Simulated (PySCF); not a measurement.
In(F)2(Cl)(SH2) (ClF₂H₂InS), SMILES S.[F][In]([Cl])[F] (of its parts, which are bonded in the computed structure), neutral, multiplicity 1.

Coordinates come from a PBE-D3(BJ)/def2-SVP optimisation. The def2 effective core potentials stand for the cores of In; spin–orbit coupling is left out.

Calculation: PySCF 2.14.0 with IEF-PCM-ωB97X/def2-SVP.

The values are the electrostatic part of the solvation free energy, E(continuum) − E(gas) at the gas-phase geometry, in a cavity of scaled van der Waals radii (PySCF's table); cavitation and dispersion terms are not included. A continuum can't describe solvent molecules that bind to the metal. In vacuum the orbital gap is 11.20 eV. The dipole moment in vacuum is 2.94 D.

Computed values in water (ε = 78.36), 2-propanol (ε = 19.26), acetonitrile (ε = 35.69):
| solvent | ε | ΔG(elec) (kcal/mol) | dipole (D) | gap (eV) |
|---|---|---|---|---|
| water | 78.36 | -11.7 | 3.51 | 11.08 |
| 2-propanol | 19.26 | -11.0 | 3.48 | 11.09 |
| acetonitrile | 35.69 | -11.4 | 3.49 | 11.08 |
